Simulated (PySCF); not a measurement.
A PySCF script (with the pyscf-properties extension) for the NMR shieldings of SMILES C=[C](C)[GeH2][C](C)=O, C5H10GeO, on a GFN2-xTB geometry:

```python
import basis_set_exchange as bse
import numpy as np
from pyscf import gto, dft
from pyscf.prop import nmr

atoms = """
C    -1.734756    0.328263    1.809018
C    -1.303246   -0.033547    0.610375
C    -1.866371    0.525565   -0.657037
Ge    0.175455   -1.314221    0.383008
C     1.709263   -0.394951   -0.548230
C     2.519347    0.547742    0.287026
O     1.900670   -0.581479   -1.721425
H    -2.531928    1.045338    1.940550
H    -1.313496   -0.087468    2.710218
H    -2.655087    1.249844   -0.462907
H    -1.076607    1.008026   -1.235007
H    -2.268684   -0.281054   -1.270798
H    -0.251776   -2.470275   -0.478357
H     0.576489   -1.840745    1.741705
H     1.844468    1.266726    0.751761
H     3.272043    1.064610   -0.304670
H     2.997218   -0.020344    1.084320
"""
names = dict.fromkeys(["C", "Ge", "O", "H"], "pcSseg-1")
basis = {el: gto.basis.parse(bse.get_basis(n, elements=[el], fmt="nwchem")) for el, n in names.items()}
mol = gto.M(atom=atoms, basis=basis, charge=0, verbose=0)
mf = dft.RKS(mol, xc="PBE0")
mf.grids.level = 2
mf.grids.alignment = dft.numint.BLKSIZE   # the property module wants whole blocks of grid points
mf.conv_tol = 1e-9
mf.kernel()

calc = nmr.RKS(mf)   # GIAO
C = mf.mo_coeff
Co = C[:, mf.mo_occ > 0]
resp = mf.gen_response(singlet=True, hermi=2)
def vind(x):   # induced exchange potential for any number of trial vectors
    d = np.einsum("pi,xij,qj->xpq", C, 2 * x.reshape(-1, C.shape[1], Co.shape[1]), Co, optimize=True)
    return np.einsum("xpq,pi,qj->xij", resp(d - d.transpose(0, 2, 1)), C, Co, optimize=True).ravel()
mo1, _ = nmr.rhf.solve_mo1(calc, with_cphf=vind)
sigma = calc.kernel(mo1)
for i, s in enumerate(sigma):   # ppm
    w = np.linalg.eigvalsh((s + s.T) / 2)
    print("%2d %-2s iso %8.1f  s11 %8.1f  s22 %8.1f  s33 %8.1f" % (i, mol.atom_pure_symbol(i), w.mean(), *w))
```

Question: Give the expected output.

Answer: 
```
 0 C  iso     53.3  s11    -56.8  s22     75.7  s33    140.9
 1 C  iso     32.6  s11    -77.1  s22      8.9  s33    165.9
 2 C  iso    158.6  s11    144.2  s22    145.8  s33    185.8
 3 Ge iso   1505.3  s11   1454.2  s22   1480.8  s33   1581.1
 4 C  iso    -50.3  s11   -135.1  s22   -106.5  s33     90.6
 5 C  iso    146.2  s11    114.2  s22    132.8  s33    191.5
 6 O  iso   -491.9  s11  -1299.4  s22   -483.5  s33    307.2
 7 H  iso     25.6  s11     22.4  s22     25.0  s33     29.4
 8 H  iso     26.0  s11     22.6  s22     24.0  s33     31.2
 9 H  iso     29.7  s11     26.0  s22     27.9  s33     35.3
10 H  iso     29.7  s11     25.2  s22     29.8  s33     34.0
11 H  iso     29.5  s11     25.4  s22     28.3  s33     34.8
12 H  iso     27.6  s11     22.1  s22     22.3  s33     38.4
13 H  iso     27.1  s11     21.8  s22     22.3  s33     37.1
14 H  iso     28.9  s11     25.6  s22     30.1  s33     31.0
15 H  iso     29.5  s11     26.7  s22     26.9  s33     34.9
16 H  iso     29.2  s11     26.0  s22     29.5  s33     32.0
```

These numbers come from an equivalent density-fitted implementation of the same equations, which agrees with the script to about 0.01 ppm for H and up to a few tenths of a ppm for heavy atoms, so last digits may differ.

Relativistic effects, spin–orbit coupling among them, are left out; they matter for Ge and for the light atoms bonded to it.

Size and cost of the density-fitted run: 193 basis functions, 76 s wall time on 1 thread of an Arm Neoverse N1, shared host; peak memory 0.79 GiB.
